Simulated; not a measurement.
All-electron atom: H in 1s1.

Method: Dirac Kohn-Sham, AM05, spin-unpolarised, spherical densities, finite nucleus; Gaussian nuclear charge, rms radius 0.8783 fm; computed with a radial shooting solver on a logarithmic mesh with Libxc functionals.

Energy parts (hartree):
total: -0.45235
kinetic: 0.43434
electron-nucleus: -0.93110
Hartree: 0.28615
exchange-correlation: -0.24174

Orbitals (lengths in bohr, moments of r in powers of bohr):
1s1/2: occ. 1; eigenvalue (hartree) -0.23260; <r^4> 38.16

The highest occupied level is 1s1/2 at -6.329 eV. Summed over all electrons, <r^2> = 3.741 bohr^2, which gives a Langevin (diamagnetic) susceptibility term of -2.96 x 10^-6 cm^3/mol. For comparison, the ionisation energy in NIST's Atomic Spectra Database is 13.598 eV (theoretical). In exact Kohn-Sham theory the highest level is minus the ionisation energy, but local and semilocal functionals leave it too shallow, through self-interaction and a potential that decays too fast; potentials with the right tail come closer. The density falls to 0.001 e/bohr^3 at r = 3.01 bohr.

Beside tabulated values, note that spin-unpolarised runs miss the spin-polarisation part of the exchange energy of open shells.

Timing: the run behind this took 0.05 s of wall time on one thread (processor not recorded).
